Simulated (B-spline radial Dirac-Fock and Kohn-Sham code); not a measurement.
# Cm: non-radiative channels of the N1 vacancy

System: neutral curium in the configuration [Rn] 5f9 6d1 (not the ground configuration).

The computed values come from a B-spline atomic structure program: independent-particle radiative and Coulomb Auger rates from relativistic LDA hole-state orbitals, with Dirac-Fock energies. Kinetic energies are configuration averages from the vacuum level; the two-hole energies are estimated from single-hole states.

```csv
transition,kinetic energy (eV),width (meV),share (%)
N1-N2O4,42.37,1410,9.4
N1-N2O5,53.30,2160,14.4
N1-N3O1,75.35,789,5.3
N1-N3O2,150.4,979,6.5
N1-N2O6,172.0,482,3.2
N1-N2O7,173.4,516,3.4
N1-N3O3,225.0,795,5.3
N1-N3O4,337.6,673,4.5
N1-N3O5,349.0,834,5.6
N1-N7O1,814.1,515,3.4
```

Coster-Kronig rates are the weakest part of this model and often come out 1.5 to 2.5 times too large. The listed channels hold 61 % of the non-radiative rate. Summed by principal shells, of 15.0 eV in all: NNO 80.6 %, NNP 8.5 %, NNN 7.5 %, NOO 2.9 %, NOP 0.5 %.
